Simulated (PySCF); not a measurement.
MK cations for M along the halogens

PBE0 with double-zeta basis sets in PySCF, for the lowest determinant that a PBE0 search found; no spin–orbit coupling. De refers to high-spin ground-configuration atoms (the charge goes to the atom of lower measured ionisation energy or higher electron affinity, which is not always the lowest computed limit). A positive dipole points towards K; it is taken about the centre of mass and depends on that origin.

| M | basis | charged atom | state (unpaired electrons) | Re (Å) | ωe (cm⁻¹) | De (eV) | μ (D) |
| --- | --- | --- | --- | --- | --- | --- | --- |
| F | x2c-SVPall | K+ | doublet (π ↑) | 2.874 | 108 | 0.20 | 4.18 |
| Br | x2c-SVPall | K+ | doublet (π ↑) | 3.418 | 83.2 | 0.28 | 9.78 |
| I | x2c-SVPall | K+ | doublet (π ↑) | 3.593 | 81.7 | 0.32 | 11.47 |
| At | def2-SVP | K+ | doublet (π ↑) | 3.706 | 73.4 | n/a | 13.09 |

The shortest bond is that of KF⁺ (2.874 Å), the longest that of KAt⁺ (3.706 Å).

The rows differ in basis set, which adds steps of its own.

Down a group the atoms grow and get heavier, so bonds lengthen and wavenumbers fall; this series shows no clear exception.

Weak bonds: KBr⁺, KF⁺, KI⁺. Basis-set superposition, not corrected here, can be much of De in a small basis, most of all at correlated wavefunction levels. Spin–orbit coupling is left out, which matters for elements this heavy, above all for dissociation energies. For an ion De counts to the pair picked by the measured ionisation energies or electron affinities, which need not be the lowest pair at this level. States were picked by a PBE0 search and need not be the measured ground states.
